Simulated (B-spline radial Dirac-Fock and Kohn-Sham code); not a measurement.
# Neutral seaborgium: differential elastic cross section for electrons at 132 keV

The computed values come from a B-spline atomic structure program: relativistic (Dirac) partial waves in the static field of the Dirac-Fock atom with Furness-McCarthy exchange, without polarisation or absorption potentials.

Input of the calculation (task.json; shells as n, l, electrons):

```json
{"items": [{
  "Z": 106,
  "q": 0,
  "cfg": [[1, 0, 2], [2, 0, 2], [2, 1, 6], [3, 0, 2], [3, 1, 6], [3, 2, 10], [4, 0, 2], [4, 1, 6], [4, 2, 10], [4, 3, 14], [5, 0, 2], [5, 1, 6], [5, 2, 10], [5, 3, 14], [6, 0, 2], [6, 1, 6], [6, 2, 4], [7, 0, 2]],
  "A": 269,
  "rrms": 5.9666,
  "do": "elastic",
  "energies": [[132000.0, 0]],
  "theta": [5, 10, 15, 20, 25, 30, 35, 40, 45, 50, 55, 60, 65, 70, 75, 80, 85, 90, 95, 100, 105, 110, 115, 120, 125, 130, 135, 140, 145, 150, 155, 160, 165, 170, 175]
}]}
```

Command: `python xray2_run.py task.json out`

```
θ (°)  dσ/dΩ (a₀²/sr)  Sherman function
    5            2.68             0.000
   10           0.281            -0.001
   15          0.0732            -0.002
   20          0.0264             0.001
   25          0.0117             0.011
   30         0.00603             0.030
   35         0.00344             0.056
   40         0.00214             0.085
   45         0.00144             0.108
   50         0.00104             0.116
   55        0.000793             0.105
   60        0.000635             0.075
   65        0.000527             0.026
   70        0.000450            -0.037
   75        0.000392            -0.109
   80        0.000348            -0.186
   85        0.000312            -0.266
   90        0.000283            -0.343
   95        0.000259            -0.417
  100        0.000238            -0.484
  105        0.000221            -0.542
  110        0.000206            -0.590
  115        0.000193            -0.626
  120        0.000182            -0.649
  125        0.000173            -0.659
  130        0.000165            -0.654
  135        0.000158            -0.636
  140        0.000153            -0.604
  145        0.000148            -0.559
  150        0.000144            -0.502
  155        0.000141            -0.435
  160        0.000138            -0.359
  165        0.000136            -0.276
  170        0.000135            -0.187
  175        0.000134            -0.095
```

The total elastic cross section is 0.957 a₀², the first transport cross section 0.00574 a₀² and the second, weighted with (3/2) sin²θ, 0.0118 a₀². The mean deflection is ⟨1 − cos θ⟩ = 0.00600, and 0.13 % of the collisions scatter beyond 90°.

Phase shifts modulo π (rad) for κ = −1 to −5: -1.010, 0.609, -0.085, -0.526, -0.842.
